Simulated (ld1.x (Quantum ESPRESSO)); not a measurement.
## Configuration tests for phosphorus (P) (RRKJ)

ld1.x (Quantum ESPRESSO) 7.5 input, shortened:

```
&input
   title='P', zed=15., rel=1, dft='PBESOL', iswitch=3,
   config='[Ne] 3s2 3p2'
 /
 &inputp
   pseudotype=2, tm=.false., rho0=0.001, lloc=-1, rcloc=0.50,
   nlcc=.true., new_core_ps=.true.
 /
2
2S  1  0   2.00   0.00  0.45  0.45  0.0
2P  2  1   6.00   0.00  0.60  0.60  0.0
 &test
   configts(1)='2s2 2p6 3s2 3p2'
 /
```

Occupied shells without a wave of their own: 3p, 3s. They enter only through the test configuration that unscreens the potential, and ld1.x also counts them in the model core charge.

Energies are relative to the spin-unpolarised reference configuration 2s2 2p6 3s2 3p2; without spin polarisation the order of configurations can differ from experiment.

ld1.x takes every shell without a wave as core, so the model core holds the 3p, 3s electrons as well and exchange and correlation see them twice. This cancels in the reference configuration, but the file is broken for other ones, and its errors say nothing about a proper core correction.

```tsv
valence configuration	charge	ΔE all-electron (eV)	error AE − PS (meV)
2s2 2p6 3s2 3p3	0	-9.698	-174
2s2 2p6 3s2 3p1	+2	19.112	-80
2s2 2p6 3s2 3p0	+3	48.817	-554
2s2 2p6 3s1 3p0	+4	100.730	-1724
2s2 2p6 3s0 3p5	0	7.454	-409
2s2 2p6 3s2 3p2.5	+0.5	-5.938	-63
2s1 2p6 3s2 3p3	+1	178.433	-360
```

A Bessel basis up to 400 Ry misses an occupied level by 0.08 Ry, so cutoffs and ghosts were not judged.

Run time: the calculation behind this needed 1.2 s of wall time on one thread (processor not recorded).
